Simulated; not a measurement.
CH5B2ClO. The species carries charge 0 and has multiplicity 1. The bonds changed during the relaxation, so this is another structure than the one it started from.

| atom | x (Å) | y (Å) | z (Å) |
| --- | --- | --- | --- |
| B1 | 0.7461 | -0.8340 | -0.2993 |
| C2 | -0.6554 | -0.2488 | -0.0634 |
| B3 | 0.1561 | 0.9198 | 0.4895 |
| O4 | -1.8572 | -0.5843 | -0.3274 |
| Cl5 | 1.3087 | -0.9811 | -2.0057 |
| H6 | 1.3380 | 0.3292 | 0.2223 |
| H7 | 1.1194 | -1.6358 | 0.5088 |
| H8 | 0.2093 | 1.0038 | 1.6879 |
| H9 | 0.1197 | 1.9278 | -0.1635 |
| H10 | -2.4847 | 0.1035 | -0.0494 |

Question: List the harmonic frequencies (cm⁻¹, unscaled) at PBE0-D4/def2-TZVP. (An estimate is asked.)

Answer: The calculation gave: 117, 163, 304, 347, 471, 553, 598, 776, 804, 822, 860, 942, 957, 1047, 1066, 1081, 1368, 1529, 1643, 1936, 2532, 2594, 2607, 3685.

Question: Is this a minimum?

Answer: Yes, all 24 modes are real.

Question: Give the ideal-gas thermochemistry at 298.15 K and 1 bar (rigid rotor, harmonic oscillator; point group C1, symmetry number 1).

Answer: Zero-point energy 172.3 kJ/mol; H(298) − E = 190.6 kJ/mol; entropy 323.5 J/(mol·K), of which translation 165.0, rotation 111.5, vibration 47.0; G(298) − E = 94.1 kJ/mol.

Question: And at 400, 500, 600, 800 and 1000 K?

Answer: 
```
T (K)  H − E (kJ/mol)  S (J/mol/K)  G − E (kJ/mol)
  400           201.6        355.0            59.5
  500           214.4        383.5            22.6
  600           228.7        409.7           -17.1
  800           261.1        456.1          -103.8
 1000           296.9        496.0          -199.1
```

Wall-clock times of runs on this molecule (10 atoms): PBE0-D4/def2-TZVP relaxation, 30 s; PBE0-D4/def2-TZVP vibrational analysis, 1.8 min. They ran on 4 threads of Arm Neoverse V2. The hosts were shared, so the times are rough. The program was a development build.
